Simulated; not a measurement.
Spin states of RuH4, started tetrahedral. Each multiplicity (1, 3, 5) was relaxed separately from this start (or a copy with other small noise):

```xyz
5

Ru     0.0465     0.0042     0.0724
H     -0.0314     0.0022     1.7347
H      1.6478    -0.0071    -0.5796
H     -0.8289     1.4535    -0.6328
H     -0.8340    -1.4528    -0.5947
```

Charge 0. Energies are electronic, without zero-point terms. Only these multiplicities were tried. The multiplicity alone is fixed; the spatial state is the one that the search reached.

Problem. Which multiplicity is lowest with r2SCAN/def2-TZVP with def2 ECPs (unrestricted), and by how much?

Solution. Singlet < triplet < quintet. The singlet lies lowest; the triplet follows 10.7 kcal/mol above it.

```tsv
state	ΔE (kcal/mol)	<S²>	point group	bonding	Hessian
singlet	0.0	0.00	Td	same bonds, tetrahedral	minimum
triplet	10.7	2.02	Cs	formed H–H, centre four-coordinate with largest angles of 171° and 161°, with a short H···H contact of 0.85 Å (bonds: 1 H–H, 4 H–Ru); an H2 unit (H–H 0.85 Å) sits side-on at Ru	minimum
quintet	41.1	6.01	Cs	same bonds, four-coordinate with largest angles of 141° and 131°	minimum
```

- singlet: distances Ru1–H2 1.556 Å, Ru1–H3 1.556 Å, Ru1–H4 1.556 Å, Ru1–H5 1.556 Å; angles at Ru1 109, 109, 109, 109, 109, 109°.
- triplet: distances Ru1–H2 1.771 Å, Ru1–H3 1.566 Å, Ru1–H4 1.626 Å, Ru1–H5 1.818 Å; angles at Ru1 27, 69, 92, 97, 161, 171°.
- quintet: distances Ru1–H2 1.611 Å, Ru1–H3 1.656 Å, Ru1–H4 1.672 Å, Ru1–H5 1.656 Å; angles at Ru1 66, 66, 113, 113, 131, 141°.

Spin–orbit coupling is left out, which matters for heavy atoms.
